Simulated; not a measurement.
Results of a calculation; reference values are marked as such.
All-electron atom: Fr I in [Hg] 6p4 7s1 7p2 (not the ground configuration). Code: a radial shooting solver on a logarithmic mesh with Libxc functionals. Model: Dirac Kohn-Sham, LDA (Slater exchange, Perdew-Zunger correlation), spin-unpolarised, spherical densities, point nucleus; open shells fill j = l - 1/2 first.

Normalised radial functions P(r) = r R(r) (large component), r in bohr:

r	5d5/2	7s1/2
0.0005778	0.0000	0.0131
0.0009489	0.0000	0.0184
0.001558	0.0000	0.0253
0.002559	0.0002	0.0332
0.004202	0.0006	0.0400
0.0069	0.0024	0.0409
0.01142	0.0094	0.0269
0.01876	0.0327	-0.0089
0.0308	0.1000	-0.0537
0.05058	0.2454	-0.0514
0.08306	0.4081	0.0417
0.1364	0.2593	0.0775
0.224	-0.3805	-0.0898
0.3678	-0.4859	-0.0381
0.604	0.5872	0.1829
0.9918	1.1094	-0.1315
1.642	0.5010	-0.2213
2.696	0.0684	0.3522
4.427	0.0018	0.5365
7.27	0.0000	0.1969
11.94	0.0000	0.0162
19.61	0.0000	0.0002

5d5/2: eigenvalue -64.612 eV, 2 radial nodes at r = 0.171, 0.476 bohr, <r> = 1.05 bohr, 90 % of the charge inside 1.54 bohr. 7s1/2: eigenvalue -5.074 eV, 6 radial nodes at r = 0.0170, 0.0691, 0.177, 0.393, 0.857, 2.04 bohr, <r> = 4.36 bohr, 90 % of the charge inside 6.29 bohr.

Cost: the run behind this took 0.26 s (wall time) on one thread of Arm Neoverse N1. The host was shared, so the time is rough.
